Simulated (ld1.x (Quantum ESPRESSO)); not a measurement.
## How hard is this H (Z = 1) PAW potential?

H (Z = 1), PAW, made with ld1.x (Quantum ESPRESSO) 7.5 (LDA (PZ), scalar-relativistic). Core none, reference 1s1. Waves: 1s (bound): rcut 0.70, rcutus 0.90 bohr; 1s channel at 0.05 Ry: rcut 0.70, rcutus 0.90 bohr; 2p channel at 0.4 Ry: rcut 0.65, rcutus 0.90 bohr; 2p channel at 1.3 Ry: rcut 0.65, rcutus 0.90 bohr. Local part: all-electron potential smoothed inside 0.90 bohr (lloc = -1). Core correction: none. Augmentation charge: PSQ, inside the norm-conserving radii.

The pseudo-atom Hamiltonian at the reference potential is diagonalised in spherical Bessel functions j_l(qr) that vanish at 20 bohr, with q² up to the cutoff. All-electron valence levels (Ry): 1s -0.4673.

How do the lowest levels (Ry) of each channel move with the cutoff, and are there ghosts?

| cutoff (Ry) | s #1 | p #1 | d #1 | f #1 | Σ f·Δε (mRy) |
| --- | --- | --- | --- | --- | --- |
| 8 | -0.4194 | 0.0306 | 0.0775 | 0.1194 | 47.9 |
| 10 | -0.4319 | 0.0306 | 0.0775 | 0.1194 | 35.4 |
| 12 | -0.4414 | 0.0306 | 0.0775 | 0.1194 | 26.0 |
| 15 | -0.4486 | 0.0305 | 0.0775 | 0.1194 | 18.8 |
| 18 | -0.4561 | 0.0305 | 0.0775 | 0.1194 | 11.2 |
| 21 | -0.4595 | 0.0305 | 0.0775 | 0.1194 | 7.8 |
| 30 | -0.4645 | 0.0305 | 0.0775 | 0.1194 | 2.9 |
| 35 | -0.4659 | 0.0305 | 0.0775 | 0.1194 | 1.5 |
| 40 | -0.4666 | 0.0305 | 0.0775 | 0.1194 | 0.7 |
| 45 | -0.4669 | 0.0305 | 0.0775 | 0.1194 | 0.4 |
| 50 | -0.4672 | 0.0305 | 0.0775 | 0.1194 | 0.1 |
| 400 | -0.4673 | 0.0305 | 0.0775 | 0.1194 | 0.0 |

Result: no extra level below or beside the all-electron valence levels (s, p, d, f tested); 10 mRy is reached at 21 Ry and 1 mRy at 40 Ry.

Run time: the run behind this needed 0.39 s of wall time on one thread (processor not recorded).
